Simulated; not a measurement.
The same group exchange along the group B, Al, Ga.

Program: an electronic-structure code. Geometries: PBE0-D4/def2-TZVP. ΔE: electronic, gas phase. CCSD(T)/CBS adds triple-zeta CCSD(T) − MP2 to the extrapolated MP2 energy (def2 sets, frozen cores). This one scheme is used for every species. Functionals use def2-TZVPP. B3LYP here is the variant with VWN-RPA as its local correlation; programs differ in this. For Ga, Se outer-core shells are correlated without core-valence functions, which leaves a few kJ/mol of doubt a bond. Scalar relativity is left out up to krypton. One conformer a species, not always the lowest.

```csv
reaction,B97M-V (kJ/mol),PBE-D4 (kJ/mol),B3LYP-D4 (kJ/mol),r2SCAN-D4 (kJ/mol)
`CB(C)[SeH]` + `C#CN` → `NC#C[SeH]` + `CBC`,117,116,116,120
`[CH3][Al]([CH3])[SeH]` + `C#CN` → `NC#C[SeH]` + `[CH3][AlH][CH3]`,151,159,163,168
`[CH3][Ga]([CH3])[SeH]` + `C#CN` → `NC#C[SeH]` + `[CH3][GaH][CH3]`,143,149,156,156
```

Task: Give the CCSD(T)/CBS values in the same order. (An estimate is asked.)

Result: Computed: 130, 177, 166 kJ/mol.

Largest T1 diagnostic: 0.012, for `C#CN`.

Wall-clock times of runs on species here (6 to 11 atoms): PBE-D4/def2-TZVPP single point (8 runs), 0.6 to 2.9 s each; PBE0-D4/def2-TZVP vibrational analysis (8 runs), 15 s to 3.7 min each. They ran on 2 to 4 threads of AMD EPYC 7B13 or Arm Neoverse V2 (where recorded). Some hosts were shared with other jobs. The program was a development build.
